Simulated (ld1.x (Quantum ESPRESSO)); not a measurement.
Pseudopotential generation for tantalum (Ta): TM, PBE, scalar-relativistic.

* Element: Ta (Z = 73)
* Generator: ld1.x (Quantum ESPRESSO) 7.5
* Type: norm-conserving Troullier–Martins (Kleinman–Bylander form)
* Functional: PBE
* Relativity: scalar-relativistic
* Frozen core: [Kr] 4d10
* Valence charge: 27
* Reference configuration: 4f13.5 5s2 5p6 5d3.5 6s2 6p0
* Partial waves: 5p (bound): rc 2.10 bohr; 5d (bound): rc 2.40 bohr; 4f (bound): rc 0.55 bohr; 5s (bound): rc 1.05 bohr
* Local potential: the s channel
* Core correction: Bessel-smoothed model core, default radius (core density twice the valence density)

Occupied shells without a wave of their own: 6s. They enter only through the test configuration that unscreens the potential, and ld1.x also counts them in the model core charge.

All-electron outer shells of the reference configuration (PBE, scalar-relativistic, ld1.x):

```csv
shell,level (eV),outermost node (bohr),outermost maximum (bohr)
4p,-405.72,0.24,0.45
4d,-226.80,0.22,0.46
5s,-75.01,0.54,0.98
5p,-40.90,0.58,1.12
4f,-28.83,–,0.44
6s,-5.53,1.31,2.74
5d,-4.10,0.65,1.54
6p,-1.38,1.58,3.85
```

Question: Does this generation succeed?

Answer: No. ld1.x (Quantum ESPRESSO) 7.5 stopped with "run_pseudo: Errors in PS-KS equation": the pseudo-atom solver did not find the valence states with the expected number of nodes, which is the usual sign of a ghost state.

The calculation behind this lasted 0.87 s of wall time on one thread (processor not recorded).
